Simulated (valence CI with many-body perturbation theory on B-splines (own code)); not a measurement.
E1 line list for Rf

Calculated by configuration interaction combined with many-body perturbation theory (CI+MBPT): four valence electrons over a frozen Dirac-Fock core [Rn] 5f14, a basis of 7 s, 7 p, 8 d, 6 f, 4 g, 1 h functions for each j, with the one-electron correlation potential Σ1 (screened to all orders), the two-electron term Σ2, the three-electron term Σ3, Breit, model QED; selected single and double excitations, second order for the rest, scaled by the run's own slope (own B-spline code, finite nucleus).

With an open or low-lying d shell, typical errors are a few hundred cm⁻¹, and configurations can be misplaced against each other by 1,000 to 3,000. Among the levels kept, up to 440 cm⁻¹ of a level comes from second order outside the variational space, and about a tenth of that is noise between levels of different J, which matters for small intervals.

Lines 351 to 400 of 496 in falling wavelength, among levels below 42760 cm⁻¹, chosen from the strongest by gf and those to the six lowest levels. Wavelengths and rates use the calculated energies, so an error of 400 cm⁻¹ moves a line at 3708 Å by 1.5 % and its rate by three times that or more. Electric multipoles are in the length gauge, E1 and E2 with the static RPA response of the core. Weak lines are less certain than strong ones. Lines between different terms over intervals too small for the method are left out, as are lines whose strength nearly cancels. Where a level lies close to another of its J and parity, the split of strength between their lines is uncertain. The highest levels of a list are the least certain.

Names give the largest LS component (configuration and term), which can be under half, so a name can repeat, a term be missing and a line seem to break the LS rules; names also repeat where a configuration has a term twice. Letters in brackets count levels of one name in rising energy.

```
λ vac (Å)              Upper              Lower   A (s⁻¹)  log gf  Branch %
     3708  6d²7s7p ³G°_3 [a]        6d²7s² ³F_4  1.04e+04   -3.82       0.1
     3688  6d²7s7p ³F°_2 [a]    6d²7s² ³P_2 [a]  5.27e+06   -1.27      12.8
     3670  6d²7s7p ⁵P°_1 [a]        6d²7s² ³P_0  8.08e+06   -1.31      21.7
     3662         6d³7s ⁵P_3      6d7s²7p ³F°_2  4.45e+04   -3.20      36.3
     3660  6d²7s7p ⁵F°_3 [b]        6d²7s² ³F_3  3.03e+06   -1.37      10.3
     3657      6d²7s7p ⁵D°_4        6d²7s² ³F_4  9.40e+06   -0.77      38.1
     3646       6d7s²8s ¹D_2      6d7s²7p ³D°_1  3.18e+06   -1.50       4.2
     3640      6d²7s7p ³G°_4        6d²7s² ¹G_4  4.99e+06   -1.05       9.2
     3614      6d7s²7p ¹P°_1        6d²7s² ³F_2  4.85e+06   -1.54      16.4
     3610      6d²7s7p ⁵P°_2    6d²7s² ³P_2 [b]  3.00e+06   -1.53       9.9
     3607      6d²7s7p ⁵F°_2        6d²7s² ³F_2  1.18e+07   -0.94      51.3
     3604        7s²7p² ³P_1      6d7s²7p ³F°_2  4.84e+06   -1.55      17.6
     3598  6d²7s7p ³G°_3 [c]        6d²7s² ¹G_4  2.86e+06   -1.41       3.7
     3587  6d²7s7p ⁵G°_5 [b]        6d²7s² ³F_4  5.20e+06   -0.96      78.8
     3584  6d²7s7p ³G°_3 [a]    6d²7s² ³P_2 [a]  1.47e+06   -1.70       7.8
     3574      6d²7s7p ⁵D°_3        6d²7s² ³F_4  3.87e+04   -3.29       0.3
     3572       6d7s²9s ³D_2      6d7s²7p ³F°_3  4.25e+06   -1.39      16.2
     3563      6d²7s7p ¹S°_0        6d²7s² ³P_1  1.76e+07   -1.48      90.4
     3537     6d³7s ³F_3 [b]  6d7s²7p ³P°_2 [a]  6.46e+06   -1.07      42.6
     3535         6d³7s ³G_3      6d7s²7p ³F°_2  2.57e+05   -2.47      56.0
     3531       6d7s²7d ¹P_1      6d7s²7p ³D°_1  4.32e+07   -0.62      61.8
     3528      6d²7s7p ⁵F°_4        6d²7s² ³F_3  1.46e+05   -2.61       2.9
     3528  6d²7s7p ⁵D°_1 [b]        6d²7s² ³P_0  7.00e+06   -1.41      15.2
     3518      6d7s²8p ³F°_2    6d²7s² ³P_2 [a]  5.80e+05   -2.27       3.5
     3490  6d²7s7p ⁵D°_2 [a]        6d²7s² ³F_3  7.88e+05   -2.14       2.3
     3464  6d²7s7p ⁵S°_2 [a]    6d²7s² ³P_2 [a]  4.62e+06   -1.38      32.4
     3459      6d²7s7p ⁵D°_3    6d²7s² ³P_2 [a]  2.95e+06   -1.43      26.1
     3450       6d7s²7d ³F_2      6d7s²7p ³D°_1  4.15e+07   -0.43      48.6
     3448       6d7s²7d ³D_1      6d7s²7p ³D°_1  3.08e+07   -0.78      44.9
     3448      6d²7s7p ³H°_4        6d²7s² ³F_4  2.95e+05   -2.33       6.8
     3446  6d²7s7p ³D°_1 [a]    6d²7s² ³P_2 [a]  1.79e+07   -1.02      37.6
     3441      6d7s²8p ³F°_3        6d²7s² ³F_4  3.78e+06   -1.33       5.1
     3439         6d³7s ³D_1      6d7s²7p ³F°_2  2.21e+07   -0.93      46.7
     3433     6d³7s ⁵P_2 [b]      6d7s²7p ³F°_2  5.57e+06   -1.31      29.6
     3372  6d²7s7p ³F°_2 [a]        6d²7s² ³F_3  4.04e+06   -1.46       9.8
     3372       6d7s²7d ³P_0      6d7s²7p ³D°_1  3.61e+07   -1.21      59.3
     3366  6d²7s7p ⁵F°_3 [a]        6d²7s² ³F_2  7.01e+06   -1.08      27.6
     3341      6d7s²8p ³D°_2    6d²7s² ³P_2 [a]  1.56e+05   -2.88       0.8
     3335  6d²7s7p ³G°_3 [b]        6d²7s² ³F_4  3.45e+04   -3.40       0.0
     3334      6d7s²8p ³F°_3    6d²7s² ³P_2 [a]  4.90e+05   -2.24       0.7
     3307        7s²7p² ¹D_2      6d7s²7p ³F°_2  7.65e+06   -1.20      23.3
     3306      6d7s²8p ³P°_1    6d²7s² ³P_2 [a]  6.75e+05   -2.48       3.5
     3285  6d²7s7p ³G°_3 [a]        6d²7s² ³F_3  1.06e+07   -0.92      56.4
     3258      6d7s²8p ³D°_1        6d²7s² ³P_0  1.55e+06   -2.13       2.3
     3245      6d²7s7p ⁵D°_4        6d²7s² ³F_3  1.23e+07   -0.76      49.7
     3234  6d²7s7p ³G°_3 [b]    6d²7s² ³P_2 [a]  2.21e+06   -1.61       1.3
     3230       6d7s²9s ³D_2      6d7s²7p ³D°_1  4.08e+06   -1.50      15.6
     3229      6d7s²8p ³F°_2        6d²7s² ³F_3  1.71e+05   -2.87       1.0
     3208  6d²7s7p ⁵D°_1 [a]        6d²7s² ³F_2  1.83e+06   -2.07      11.9
     3207      6d²7s7p ³D°_2        6d²7s² ³F_2  2.33e+07   -0.75      71.2
```

Question: How does gf follow from A for the line at 3439 Å?

Answer: gf = 1.4992 × (2J+1)_upper × A / σ², with σ = 29081 cm⁻¹ and 2J+1 = 3: gf = 0.117.

Timing: the calculation behind this took 17 min on one thread of Intel Xeon at 2.3 GHz. The host was shared with other jobs, which can slow a run.
